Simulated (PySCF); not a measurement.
A species of formula C7H7FO has this rotational fingerprint, computed with B3LYP/def2-SVPD in PySCF (dipole) on a GFN2-xTB geometry, gas phase:

| Item | Value |
| --- | --- |
| Rotational constants | A = 4117, B = 1067, C = 878.6 MHz |
| Dipole components | \|μa\| = 0.59 D, \|μb\| = 0.11 D, \|μc\| = 1.43 D |
| Inertial defect | -21.35 u·Å² |
| κ | -0.88 |

Question: Which structure is it? (One computed conformer of each.)
A. `[F:1][CH2:2][C:3]1=[CH:4][C@@H:5]2[CH:6]=[CH:7][C@H:8]1[O:9]2` with F1–C2–C3–C4 6°
B. `[F:1][CH2:2][O:3][c:4]1[cH:5][cH:6][cH:7][cH:8][cH:9]1` with F1–C2–O3–C4 -74°, C2–O3–C4–C5 13° (PhOCH2F)

Answer: B. It is FCOc1ccccc1, an asymmetric top, point group C1. The candidates at the same level (rigid rotor, commonest isotopes):

| SMILES | A (MHz) | B (MHz) | C (MHz) | μa (D) | μb (D) | μc (D) | Δ (u·Å²) | point group | rotor |
| --- | --- | --- | --- | --- | --- | --- | --- | --- | --- |
| FCC1=C[C@@H]2C=C[C@H]1O2 | 3748 | 1218 | 1168 | 0.44 | 1.09 | 0.99 | -117.00 | C1 | near-prolate asymmetric top |
| FCOc1ccccc1 | 4117 | 1067 | 878.6 | 0.59 | 0.11 | 1.43 | -21.35 | C1 | asymmetric top |

`FCC1=C[C@@H]2C=C[C@H]1O2` has C 33 % too high. No structure here is proved a minimum.

Cost: of two timed runs behind this (TDDFT B3LYP/def2-SVPD; inputs of 16 atoms), the shorter needed 41 s of wall time and the longer 43 s, on one thread (processor not recorded).
